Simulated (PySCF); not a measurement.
Z-matrix (Å, degrees):
```
C
C 1 1.3483
H 2 1.0913 1 116.50
H 1 1.0929 2 117.50 3 -0.03
Si 2 1.8846 3 116.55 1 -179.58
H 5 1.5257 2 94.24 3 -179.56
Si 1 1.8874 4 114.30 2 -180.00
H 7 1.4790 1 112.15 4 -117.86
H 7 1.4791 8 109.94 6 61.82
H 7 1.4841 8 108.18 9 117.97
```
Charge 0, multiplicity 1.

### Question
What dipole moment, HOMO–LUMO gap, LUMO, HOMO and total energy does B3LYP-D3(BJ)/def2-TZVP (PySCF) give?

### Answer

```
Quantity              Value
-------------  ------------
dipole moment        1.21 D
HOMO–LUMO gap       3.07 eV
LUMO               -3.24 eV
HOMO               -6.31 eV
total energy   -658.8178 Ha
```
